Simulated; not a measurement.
Geometry optimisation, DFT PBE, scalar-relativistic, plane waves, PAW.

Input:

```yaml
crystal:
  lattice:
    - [7.67918, 0.0, 0.0]
    - [0.0, 7.67918, 0.0]
    - [0.0, 0.0, 19.2555]
  atoms:
    - { symbol: H, position: [0.409392, 0.0, 0.0519332] }
    - { symbol: H, position: [0.090608, 0.0, 0.0519332] }
    - { symbol: H, position: [0.909392, 0.0, 0.0519332] }
    - { symbol: H, position: [0.590608, 0.0, 0.0519332] }
    - { symbol: H, position: [0.409392, 0.5, 0.0519332] }
    - { symbol: H, position: [0.090608, 0.5, 0.0519332] }
    - { symbol: H, position: [0.909392, 0.5, 0.0519332] }
    - { symbol: H, position: [0.590608, 0.5, 0.0519332] }
    - { symbol: Si, position: [0.25, 0.0, 0.0968814] }
    - { symbol: Si, position: [0.75, 0.0, 0.0968814] }
    - { symbol: Si, position: [0.25, 0.5, 0.0968814] }
    - { symbol: Si, position: [0.75, 0.5, 0.0968814] }
    - { symbol: Si, position: [0.25, 0.25, 0.1673807] }
    - { symbol: Si, position: [0.75, 0.25, 0.1673807] }
    - { symbol: Si, position: [0.25, 0.75, 0.1673807] }
    - { symbol: Si, position: [0.75, 0.75, 0.1673807] }
    - { symbol: Si, position: [0.0, 0.25, 0.2378801] }
    - { symbol: Si, position: [0.5, 0.25, 0.2378801] }
    - { symbol: Si, position: [0.0, 0.75, 0.2378801] }
    - { symbol: Si, position: [0.5, 0.75, 0.2378801] }
    - { symbol: Si, position: [0.0, 0.0, 0.3083794] }
    - { symbol: Si, position: [0.5, 0.0, 0.3083794] }
    - { symbol: Si, position: [0.0, 0.5, 0.3083794] }
    - { symbol: Si, position: [0.5, 0.5, 0.3083794] }
    - { symbol: Si, position: [0.25, 0.0969069, 0.3768014] }
    - { symbol: Si, position: [0.75, 0.0969069, 0.3768014] }
    - { symbol: Si, position: [0.25, 0.4030931, 0.3581055] }
    - { symbol: Si, position: [0.75, 0.4030931, 0.3581055] }
    - { symbol: Si, position: [0.5143946, 0.4041479, 0.5507777] }
    - { symbol: Cl, position: [0.2799162, 0.4850876, 0.5158443] }
    - { symbol: Cl, position: [0.5614705, 0.1608213, 0.5158443] }
    - { symbol: Cl, position: [0.7015485, 0.5666207, 0.5158443] }
    - { symbol: Cl, position: [0.5143946, 0.4041479, 0.6556828] }
basis:
  ecutwfc: 420.0
kpoints:
  mp_grid: { grid: [2, 2, 1] }
hamiltonian:
  xc: pbe
  pseudopotentials: { kind: paw, paw: { folder: soft_1 } }
scf:
  occupations: { method: gaussian, width: 0.02 }
  lower_state_search: "off"
relax:
  f_tol: 0.03
  max_steps: 60
  adjacent_minimum: "off"
  constraints: [{ sites: [0, 1, 2, 3, 4, 5, 6, 7, 8, 9, 10, 11] }]
output:
  write_density: true
  write_potential: true
  elf: true
  volumetric_format: npy
```

Run as:

```bash
$ dft run input.yaml --threads 2 --pin off --max-ram 5120MiB --backend cpu --events-out ev --progress --plain --runs-dir out
```

Problem. Where does it end, and by what steps?

Solution. The run converged. The force dipped under the threshold on the way, but the program's further checks kept it going. Limits of this set-up: slab without dipole correction, no dispersion correction for a molecule that may bind weakly. After 18 steps the energy has fallen by 1.264 eV; Cl33 moved furthest, 2.07 Å.

```
step  energy less start (eV)  largest force component (eV/Å)  accepted
   0                  0.0000                           1.216       yes
   1                 -0.6845                           0.751       yes
   2                 -0.9776                           0.691       yes
   3                 -1.1230                           0.393       yes
   4                 -1.2001                           0.110       yes
   5                 -1.2291                           0.139       yes
   6                 -1.2438                           0.061       yes
   7                 -1.2512                           0.040       yes
   8                 -1.2513                           0.115       yes
   9                 -1.2551                           0.031       yes
  10                 -1.2558                           0.019       yes
  11                 -1.2563                           0.011       yes
  12                 -1.2571                           0.030       yes
  13                 -1.2577                           0.042       yes
  14                 -1.2586                           0.044       yes
  15                 -1.2599                           0.073       yes
  16                 -1.2606                           0.102       yes
  17                 -1.2592                           0.113        no
  18                 -1.2637                           0.022       yes
```

```xyz
33
Lattice="7.6792 0.0000 0.0000 0.0000 7.6792 0.0000 0.0000 0.0000 19.2555" Properties=species:S:1:pos:R:3
H 3.144 0.000 1.000
H 0.696 0.000 1.000
H 6.983 0.000 1.000
H 4.535 0.000 1.000
H 3.144 3.840 1.000
H 0.696 3.840 1.000
H 6.983 3.840 1.000
H 4.535 3.840 1.000
Si 1.920 0.000 1.865
Si 5.759 0.000 1.865
Si 1.920 3.840 1.865
Si 5.759 3.840 1.865
Si 1.920 1.922 3.163
Si 5.759 1.922 3.163
Si 1.920 5.755 3.279
Si 5.759 5.755 3.279
Si 0.000 1.855 4.484
Si 3.840 1.855 4.484
Si 0.000 5.786 4.690
Si 3.840 5.786 4.691
Si 0.002 0.085 6.021
Si 3.839 0.085 6.022
Si 0.001 3.764 5.963
Si 3.839 3.764 5.963
Si 1.920 0.473 7.383
Si 5.760 0.473 7.380
Si 1.920 2.655 6.652
Si 5.760 2.656 6.649
Si 3.594 4.375 11.532
Cl 1.747 4.717 10.735
Cl 4.035 2.392 11.397
Cl 4.983 5.458 10.502
Cl 3.601 4.954 13.487
```

Time of the run: 2.9 min on 2 threads of Intel(R) Xeon(R) CPU @ 2.60GHz (Ice Lake) (shared host), peak memory 1.7 GiB.
